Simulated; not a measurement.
```yaml
crystal:
  periodic: [false, false, false]
  atoms:
    - {symbol: V, position_ang: [1.000414, 1.070556, 1.342439]}
    - {symbol: Br, position_ang: [0.480243, 0.960484, 3.672490]}
    - {symbol: N, position_ang: [0.911890, 1.079890, -0.814117]}
    - {symbol: C, position_ang: [0.202709, 0.140872, -1.493044]}
    - {symbol: C, position_ang: [0.155245, 0.089381, -2.888164]}
    - {symbol: C, position_ang: [0.889822, 1.025576, -3.631375]}
    - {symbol: C, position_ang: [1.641785, 1.983749, -2.932250]}
    - {symbol: C, position_ang: [1.627913, 1.983518, -1.535558]}
    - {symbol: H, position_ang: [-0.351161, -0.585129, -0.883080]}
    - {symbol: H, position_ang: [-0.446713, -0.689338, -3.378122]}
    - {symbol: H, position_ang: [0.881167, 1.006362, -4.731498]}
    - {symbol: H, position_ang: [2.237810, 2.741425, -3.460851]}
    - {symbol: H, position_ang: [2.186151, 2.726847, -0.948796]}
    - {symbol: Br, position_ang: [3.396728, 1.140446, 1.205229]}
    - {symbol: N, position_ang: [-1.180425, 0.991947, 0.985220]}
    - {symbol: C, position_ang: [-2.003114, 0.078192, 1.550835]}
    - {symbol: C, position_ang: [-3.379775, 0.040824, 1.311424]}
    - {symbol: C, position_ang: [-3.949564, 0.995648, 0.455860]}
    - {symbol: C, position_ang: [-3.103538, 1.955385, -0.117866]}
    - {symbol: C, position_ang: [-1.736116, 1.925155, 0.170992]}
    - {symbol: H, position_ang: [-1.537091, -0.649036, 2.227222]}
    - {symbol: H, position_ang: [-3.991082, -0.730698, 1.801566]}
    - {symbol: H, position_ang: [-5.031093, 0.998889, 0.252269]}
    - {symbol: H, position_ang: [-3.493627, 2.742087, -0.779732]}
    - {symbol: H, position_ang: [-1.049208, 2.690630, -0.218516]}
    - {symbol: Br, position_ang: [0.879208, 3.543287, 1.339470]}
    - {symbol: N, position_ang: [1.191671, -1.034054, 1.222626]}
    - {symbol: C, position_ang: [1.932147, -1.593412, 0.211859]}
    - {symbol: C, position_ang: [2.054342, -2.969092, 0.015461]}
    - {symbol: C, position_ang: [1.402769, -3.861908, 0.880262]}
    - {symbol: C, position_ang: [0.677863, -3.303912, 1.946305]}
    - {symbol: C, position_ang: [0.603831, -1.918212, 2.085763]}
    - {symbol: H, position_ang: [2.472395, -0.891616, -0.435615]}
    - {symbol: H, position_ang: [2.672617, -3.328328, -0.820474]}
    - {symbol: H, position_ang: [1.474084, -4.950516, 0.742001]}
    - {symbol: H, position_ang: [0.177006, -3.936739, 2.693867]}
    - {symbol: H, position_ang: [0.102709, -1.469147, 2.955885]}
basis:
  gaussian: {orbitals: def2-SVP, initial_orbitals: start.molden}
hamiltonian: {xc: pbe}
correlation: {method: rpa}
scf: {omitted_lower_state_checks: [starts]}
```

The file start.molden holds the orbitals of an earlier run on this structure, at another level or in another basis.

```sh
$ dft run in.yaml --threads 2 --pin off --events-out ev --progress --plain --max-ram 32768MiB --backend cuda --devices 0, --max-vram 18GiB
```

Shortened log:

```
Functional definition: PBE
4661 factors; integrals over basis functions are off by at most 1.6e-3 eV
mean field evaluation 1: about -255993.7674 eV, gradient 2.0e1 eV
mean field evaluation 2: about -255994.8638 eV, gradient 1.4e0 eV
mean field evaluation 4: about -255994.8696 eV, gradient 6.3e-1 eV
mean field evaluation 8: about -255994.8711 eV, gradient 5.9e-5 eV
mean field -255994.87114019 eV, -9407.6379948461 hartree, gradient 2.8e-6 eV, S^2 0.000000; 0 other end points of the search recorded, 0 dependent functions left out; unrestricted orbitals would lower it
mean field evaluation 16: about -255751.4319 eV, gradient 9.0e0 eV
mean field evaluation 32: about -255754.8558 eV, gradient 4.3e-1 eV
50 core orbitals not correlated: weight in the atoms' cores, before any rotation towards them, 1.000 or more for the frozen orbitals, at most 0.000 for the correlated occupied ones
reference -255743.19456625 eV, -9398.3890513462 hartree; 77, 77 occupied and 327, 327 virtual orbitals, 4661 factors
Error: the energy between an occupied orbital and the lowest state that it is excited into in its spin channel is -0.2904 eV and must be positive: a state without a gap has no random-phase energy
```

Can the result of this run be used?

No. The run stopped with an error. The reference has no gap: an occupied orbital lies above an empty one, and the correlation energy can't be formed.

Cost: the run behind this (37 atoms in its input) lasted 33 s of wall time on one NVIDIA H100 GPU, with 2 threads of AMD EPYC 7R13. The host and GPU were shared, and the program was a development build.
